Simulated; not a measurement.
Bh4+, configuration [Hg] 5f14 6p5 6d3 7p1 (not the ground configuration). Method: non-relativistic Kohn-Sham, RPBE, spin-polarised, spherical densities, point nucleus; open shells are filled with parallel spins first (spin-orbit coupling, left out, can overturn this in heavy ions); relativity is left out, which matters for an element this heavy; computed with a radial shooting solver on a logarithmic mesh with Libxc functionals.

Radial electron density D(r) = 4 pi r^2 rho(r):

```
   r/bohr * D(r) (the largest magnitude, 205, reaches the edge; | marks zero)
0.0007523 |*
0.0008829 | *
 0.001028 |  *
 0.001206 |  *
 0.001415 |   *
 0.001648 |     *
 0.001934 |      *
 0.002269 |         *
 0.002642 |           *
   0.0031 |              *
 0.003609 |                 *
 0.004235 |                     *
  0.00497 |                         *
 0.005786 |                            *
  0.00679 |                                *
 0.007968 |                                   *
 0.009276 |                                    *
  0.01089 |                                     *
  0.01277 |                                    *
  0.01487 |                                   *
  0.01745 |                                  *
  0.02048 |                                   *
  0.02384 |                                      *
  0.02798 |                                           *
  0.03283 |                                                 *
  0.03822 |                                                     *
  0.04485 |                                                      *
  0.05264 |                                                    *
  0.06128 |                                                 *
  0.07191 |                                               *
  0.08372 |                                                  *
  0.09824 |                                                      *
   0.1153 |                                                      *
   0.1342 |                                                 *
   0.1575 |                                          *
   0.1848 |                                       *
   0.2152 |                                         *
   0.2525 |                                          *
   0.2963 |                                   *
    0.345 |                        *
   0.4048 |                *
   0.4751 |                *
    0.553 |                 *
    0.649 |                *
   0.7616 |            *
   0.8866 |        *
     1.04 |     *
    1.221 |   *
    1.421 |  *
    1.668 | *
    1.942 |*
    2.279 |*
    2.674 *
    3.113 *
    3.653 *
    4.287 *
    4.991 *
    5.857 *
    6.873 *
    8.002 *
```

D(r) has 5 maxima, at r = 0.0107, 0.0438, 0.108, 0.241, 0.571 bohr, and minima at 0.0177, 0.0702, 0.182, 0.446 bohr, inside which lie 1.89, 11.41, 31.64, 61.98 electrons.

Time and hardware: the run behind this needed 0.38 s on one thread (processor not recorded).
